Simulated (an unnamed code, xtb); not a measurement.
CF2Si: which of two structures lies lower

We compare a, `FC(F)=[Si]`, a singlet, with b, a triplet given by its coordinates. Both are isolated molecules in the gas phase, relaxed with B3LYP-D3(BJ)/def2-SVP.

a (Å):

```yaml
atoms:
  - { symbol: C, position_ang: [-2.2987, -0.4049, 1.9258] }
  - { symbol: F, position_ang: [-2.2510, -1.5397, 2.6177] }
  - { symbol: F, position_ang: [-1.7339, -0.5748, 0.7339] }
  - { symbol: Si, position_ang: [-3.0142, 1.1192, 2.5102] }
```

b (Å):

```yaml
atoms:
  - { symbol: C, position_ang: [-2.2629, -0.4213, 1.9148] }
  - { symbol: F, position_ang: [-2.1988, -1.5489, 2.5907] }
  - { symbol: F, position_ang: [-1.6699, -0.6041, 0.7540] }
  - { symbol: Si, position_ang: [-3.0651, 1.1784, 2.5066] }
```

Close contacts (Å): C1–F2 1.32, C1–F3 1.32, C1–Si4 1.88.

Problem. Estimate which is lower in electronic energy at CCSD(T)/def2-TZVPP, and by roughly how much.

Solution. The CCSD(T)/def2-TZVPP calculation puts structure a lower, by 57.4 kJ/mol.

The same difference at several levels:

```tsv
level	geometry	E(b) − E(a) (kJ/mol)	departure from the last row (kJ/mol)	job, with rough time for the two
HF/STO-3G	GFN2-xTB	−44.8	−102.2	single point, 0.36 s
r2SCAN-D4/def2-SVP	GFN2-xTB	+22.7	−34.6	single point, 2.4 s
B3LYP-D3(BJ)/def2-SVP	B3LYP-D3(BJ)/def2-SVP	+40.0	−17.4	optimisation, 18 s
HF/def2-TZVPP	B3LYP-D3(BJ)/def2-SVP	−36.7	−94.1	part of the CCSD(T) run
MP2/def2-TZVPP	B3LYP-D3(BJ)/def2-SVP	+64.3	+6.9	part of the CCSD(T) run
CCSD(T)/def2-TZVPP	B3LYP-D3(BJ)/def2-SVP	+57.4		single point, 56 s
```

HF/STO-3G, HF/def2-TZVPP put the two in the other order. The largest departure from CCSD(T)/def2-TZVPP is that of HF/STO-3G, 102.2 kJ/mol.

With harmonic frequencies from B3LYP-D3(BJ)/def2-SVP (ideal gas, rigid rotor, one conformer each, 400 K, 1 atm): the zero-point term adds −0.7 kJ/mol; ΔH is +56.8 and ΔG +53.0 kJ/mol.

Open shells are spin-unrestricted. The correlated steps freeze 8 core orbitals. ΔG holds the spin degeneracy. Run with the unnamed code, xtb 6.7.1; the last row on 1 thread of Intel(R) Xeon(R) Platinum 8488C (Sapphire Rapids) on a shared host.

Wall time of the runs with 4 atoms in the input: unnamed code (10 runs), 0.12 to 34 s each. They ran on one thread of Intel Xeon Platinum 8488C (Sapphire Rapids). Each time covers all that its run computed. The machines were shared, and the unnamed code was a development build.
